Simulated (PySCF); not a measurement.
Values are calculated unless marked as measured or tabulated.
CH7Ge2O2

The system: CH7Ge2O2, a small molecule (built as: Ge site whose three back bonds go to CH3, OGeH3, OH); neutral, doublet. The structure, one conformer, was relaxed in the gas phase by PBE0-D3(BJ)/def2-SVP. No frequency run checks that it is a minimum.

SMILES: [CH3][Ge]([OH])[O][GeH3]

```tsv
atom	x (Å)	y (Å)	z (Å)
Ge1	0.956	-0.569	0.380
C2	1.463	0.139	-1.381
O3	-0.813	-0.408	0.611
Ge4	-1.806	1.007	1.022
O5	1.207	-2.330	0.258
H6	2.488	-0.179	-1.619
H7	0.764	-0.281	-2.119
H8	1.405	1.236	-1.389
H9	-1.788	1.218	2.549
H10	-3.226	0.694	0.528
H11	-1.244	2.259	0.313
H12	0.633	-2.814	0.865
```

EPR values by unrestricted B3LYP, IGLO-III on C O, def2-TZVP-core on Ge, pcH-1 on H (-core: s and p functions uncontracted, three tight s functions added).

(1) Predict g and the largest hyperfine couplings. Where does the spin sit?

(2) How do the isotropic couplings move with BHandHLYP?

## Answers

(1) g = 1.9948, 2.0022, 2.0026. The spin sits on Ge1 (67 %, bonded to 1 C + 2 O) by Mulliken populations.
```tsv
atom	isotope	isotropic (MHz)	dipolar, principal values (MHz)
Ge1	73Ge	-296.0	-48.3, 23.8, 24.5
C2	13C	118.3	-15.3, -14.6, 29.9
O3	17O	-31.8	-38.0, 18.3, 19.8
O5	17O	-19.7	-38.2, 18.7, 19.6
H7	1H	29.2	-7.9, -0.1, 8.1
H8	1H	-11.3	-8.1, -2.4, 10.5
```

(2) Ge1 -296.0 to -314.4 MHz, C2 118.3 to 119.5 MHz, O3 -31.8 to -36.3 MHz, O5 -19.7 to -24.3 MHz.

Hyperfine couplings lack scalar relativity, which matters from Cu on.

The 2 runs behind this took 13 min in all, one thread each of Arm Neoverse V1 on a shared host, launched as `OMP_NUM_THREADS=1 python cluster_run.py task.json out`.
